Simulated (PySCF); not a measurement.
Pt(PH3)2(C2F4), C₂H₆F₄P₂Pt (singlet state).
Bonds: Pt1–P2, Pt1–P6, Pt1–C10, Pt1–C13, C10–F11, C10–F12, C10–C13, C13–F14, C13–F15. Hydrogens: H3, H4, H5 on P2; H7, H8, H9 on P6.

Computed, not measured: PBE0-D3(BJ)/def2-SVP geometry optimisation, gas phase, def2 core potentials past Kr (PySCF).

Question: What internal coordinates does the optimisation give?

Answer: 
| bond | length (Å) |
| --- | --- |
| Pt1–P2, Pt1–P6 | 2.336 |
| Pt1–C10, Pt1–C13 | 2.051 |
| P2–H3 and 5 like bonds | 1.421 |
| C10–F11 and 3 like bonds | 1.342 |
| C10–C13 | 1.453 |

Bonds in one row agree within 0.01 Å and their mean is given. A selection of angles:
| angle | degrees |
| --- | --- |
| P2–Pt1–P6 | 102.2 |
| P2–Pt1–C10 | 107.2 |
| P2–Pt1–C13 | 148.7 |
| P6–Pt1–C10 | 150.6 |
| P6–Pt1–C13 | 109.1 |
| C10–Pt1–C13 | 41.5 |
| Pt1–C10–F11 | 118.7 |
| Pt1–C10–C13 | 69.1 |
| F11–C10–F12 | 109.5 |
| F11–C10–C13 | 117.8 |

Dihedral angles: P2–Pt1–C10–F11 69° (synclinal); P2–Pt1–C13–C10 1° (synperiplanar). The mirror-image conformer, all signs reversed, is as good.

Pt1 (platinum bonded to 2 C and 2 P) has angles from 41.5° to 150.6°. P2 (phosphorus bonded to Pt and 3 H) has angles from 97.0° to 126.7°. All 4 C–F bonds measure 1.342 to 1.343 Å.

Point group: near Cs, missed by 0.15 Å at most; the miss may be what the optimiser left on a soft mode. No PBE0-D3(BJ)/def2-SVP frequencies stand behind this structure, so it isn't proved a minimum.

Cost: the PBE0-D3(BJ)/def2-SVP geometry optimisation behind this (15 atoms in its input) took 3 min of wall time on one thread of Arm Neoverse V1, with a peak memory of 0.83 GiB. The host was shared with other jobs.
